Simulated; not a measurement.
A set of 12 reactions (ligand exchange), with CCSD(T)/CBS values in kJ/mol:

```json
{"reaction": "`OB[CH2][AlH2]` + CH₃OH → `COBO` + `[CH3][AlH2]`", "ΔE": "-111.0"}
{"reaction": "`C=C(C)[SiH2][SiH3]` + `[OH][Sn][Cl]` → `[SiH3][O][Sn][Cl]` + `C=C(C)[SiH3]`", "ΔE": "-109.9"}
{"reaction": "`O[SiH2][SiH2][SeH]` + H₂Te → `O[SiH2][TeH]` + `[SiH3][SeH]`", "ΔE": "-65.4"}
{"reaction": "`[OH][AlH][S]BF` + `FCS` → `FBSCF` + `[OH][AlH][SH]`", "ΔE": "15.1"}
{"reaction": "`C=C([SiH3])CCl` + `[NH2][SnH3]` → `[SiH3][NH][SnH3]` + `C=CCCl`", "ΔE": "-61.6"}
{"reaction": "`CC#C[SiH2]C` + `N=CF` → `C[SiH2]/N=C/F` + `C#CC`", "ΔE": "-11.4"}
{"reaction": "`O[SiH](O)/C=C\\[SiH2]Cl` + `N[Si](F)(F)Cl` → `F[Si](F)(Cl)N[SiH2]Cl` + `C=C[SiH](O)O`", "ΔE": "-63.9"}
{"reaction": "`[F][SnH]([F])[O][SiH3]` + `N=C(O)F` → `O/C(F)=N/[SiH3]` + `[OH][SnH]([F])[F]`", "ΔE": "51.3"}
{"reaction": "`[SiH3][AlH][GeH3]` + `N[SiH2]S` → `N[SiH2][S][GeH3]` + `[AlH2][SiH3]`", "ΔE": "-18.8"}
{"reaction": "`CC#C[SiH2]C` + `S[SiH2][GaH2]` → `C[SiH2]S[SiH2][GaH2]` + `C#CC`", "ΔE": "-32.0"}
{"reaction": "`FCOBO[SiH3]` + `[OH][GeH2][SH]` → `[SiH3][O][GeH2][SH]` + `OBOCF`", "ΔE": "-14.5"}
{"reaction": "`[AlH2][SiH]([SiH3])Cl` + `[SiH3]S[SiH2]S` → `[SiH3]S[SiH2]S[SiH3]` + `[AlH2][SiH2]Cl`", "ΔE": "-61.6"}
```

Calculated with an electronic-structure code (gas phase, PBE0-D4/def2-TZVP geometries, no zero-point term in ΔE). CCSD(T)/CBS adds triple-zeta CCSD(T) − MP2 to the extrapolated MP2 energy (def2 sets, frozen cores). This one scheme is used for every species. Double bonds are as drawn, so ΔE can hold a change between cis and trans. DFT in def2-TZVPP. B3LYP here is the variant with VWN-RPA as its local correlation; programs differ in this. Elements past krypton have def2 core potentials. For Ga, Ge, Se, Sn, Te outer-core shells are correlated without core-valence functions, which leaves a few kJ/mol of doubt a bond. Scalar relativity is left out up to krypton. One conformer a species, not always the lowest. Close contacts that the SMILES don't draw, and that count in the energies: F···Al 2.04 Å in `[OH][AlH][S]BF`.

Give the mean, mean absolute and largest difference (level minus CCSD(T)/CBS, kJ/mol) for: r2SCAN-D4, PBE0-D4, B3LYP-D4, ωB97X-V, B2PLYP, PBE, PBE0, HF/def2-TZVPP, MP2/def2-TZVPP, CCSD/def2-TZVPP, CCSD(T)/def2-TZVPP, HF/def2-QZVPP, MP2/def2-QZVPP, SCS-MP2/def2-QZVPP. (Best estimate.)

Computed: 
```tsv
level	mean	mean absolute	largest
r2SCAN-D4	2.1	4.0	9.4
PBE0-D4	3.6	6.1	18.4
B3LYP-D4	-0.4	3.3	-9.5
ωB97X-V	0.3	2.6	5.5
B2PLYP	-0.7	3.8	14.3
PBE	7.1	10.7	28.0
PBE0	4.4	7.0	18.2
HF/def2-TZVPP	-6.7	12.9	-30.1
MP2/def2-TZVPP	-2.9	3.4	-8.9
CCSD/def2-TZVPP	0.0	3.0	8.0
CCSD(T)/def2-TZVPP	0.7	1.9	5.3
HF/def2-QZVPP	-6.9	13.5	-31.4
MP2/def2-QZVPP	-3.4	3.8	-9.5
SCS-MP2/def2-QZVPP	-3.5	4.6	-13.4
```

The largest T1 diagnostic in the set is 0.017, for `[OH][Sn][Cl]` (customary mark 0.02).

CCSD(T)/CBS is a level of theory with its own doubt, and the functionals carry their triple-zeta basis error, so these figures describe this set and don't rank the functionals.

Wall times of runs on species here (3 to 15 atoms): PBE0-D4/def2-TZVPP single point (46 runs), 0.25 to 13 s each on 2 to 4 threads, plus one NVIDIA H100 GPU for 4 of the runs; r2SCAN-D4/def2-TZVPP single point (46 runs), 0.6 to 17 s each on 2 to 4 threads, plus one NVIDIA H100 GPU for 4 of the runs; wB97X-V/def2-TZVPP single point (46 runs), 0.75 to 51 s each on 2 to 4 threads, plus one NVIDIA H100 GPU for 4 of the runs; PBE0-D4/def2-TZVP relaxation (46 runs), 1.4 s to 3.9 min each on 2 to 4 threads, plus one NVIDIA H100 GPU for 4 of the runs; CCSD(T)/def2-TZVPP single point (46 runs), 0.75 s to 18 min each on 2 to 4 threads, plus one NVIDIA H100 GPU for 5 of the runs; CCSD(T)/def2-QZVPP single point (8 runs), 3 s to 6.2 min each on 2 to 4 threads, plus one NVIDIA H100 GPU for 3 of the runs. They ran on various AMD EPYC, Arm Neoverse and Intel Xeon processors (where recorded). Some hosts and some GPUs were shared, so the times are rough. The program was a development build.
